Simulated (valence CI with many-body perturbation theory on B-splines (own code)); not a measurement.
Results of a calculation; reference values are marked as such.
## From CI to CI+MBPT in Th⁶⁹⁺

Method: valence CI with perturbative core correlation (CI+MBPT): three valence electrons over a frozen Dirac-Fock core [Ar], a basis of 9 s, 9 p, 10 d, 8 f, 5 g, 3 h, 1 i functions for each j, with the one-electron correlation potential Σ1, the two-electron term Σ2, the three-electron term Σ3, Breit, model QED; selected CI, second order for the rest (own B-spline code, finite nucleus).

The last digits are not significant, and no measured levels were compared; by estimate large intervals hold to a few tenths of a per cent, small ones and those within an open d or f shell to about a per cent. The list stops below the first excitations out of the core. Only levels of the ground parity were solved; by the run's estimate the other parity begins above the list, which can be wrong where configurations are misplaced.

Each rung adds one term. CI alone is the Dirac-Coulomb CI over the frozen core; QED comes last and gives the full result, which names the levels. Energies are above (3d3/2^3) J=3/2 on the same rung, in eV.

Levels are named by their leading jj configuration (3d3/2^4 stands for four electrons in 3d with j = 3/2), which in mixed levels can hold well under half, so a name can repeat and another be missing. Letters in brackets count levels of one name in rising energy.

```json
{"Level": "(3d3/2^2 3d5/2) J=5/2 [a]", "CI alone": "177.35", "Σ1": "+0.436", "Σ2": "+0.657", "Σ3": "+0.011", "Breit": "-4.038", "QED": "+0.462", "Full": "174.88"}
{"Level": "(3d3/2^2 3d5/2) J=3/2", "CI alone": "184.65", "Σ1": "+0.437", "Σ2": "+0.315", "Σ3": "+0.139", "Breit": "-3.444", "QED": "+0.460", "Full": "182.56"}
{"Level": "(3d3/2^2 3d5/2) J=9/2", "CI alone": "191.68", "Σ1": "+0.440", "Σ2": "+0.671", "Σ3": "-0.013", "Breit": "-7.076", "QED": "+0.462", "Full": "186.17"}
{"Level": "(3d3/2^2 3d5/2) J=7/2", "CI alone": "192.36", "Σ1": "+0.442", "Σ2": "+0.454", "Σ3": "+0.004", "Breit": "-6.072", "QED": "+0.464", "Full": "187.65"}
{"Level": "(3d3/2^2 3d5/2) J=1/2", "CI alone": "192.31", "Σ1": "+0.440", "Σ2": "+0.037", "Σ3": "+0.182", "Breit": "-3.927", "QED": "+0.461", "Full": "189.50"}
{"Level": "(3d3/2^2 3d5/2) J=5/2 [b]", "CI alone": "224.57", "Σ1": "+0.453", "Σ2": "-0.301", "Σ3": "+0.050", "Breit": "-3.637", "QED": "+0.467", "Full": "221.61"}
```

The middle columns are the shifts that each term adds.

Task: How does the ionisation energy move along the ladder, and which term matters most?

Result: CI alone 8355.0, + Σ1 8357.9, + Σ2 8364.3, + Σ3 8364.4, + Breit 8354.2, + QED 8354.7 eV. The largest step is Breit, -10.2 eV. NIST lists 8350 ± 50 eV (theoretical).

The calculation behind this took 37 s on one thread of AMD EPYC 7B13 (Zen 3). The host was shared with other jobs, which can slow a run.
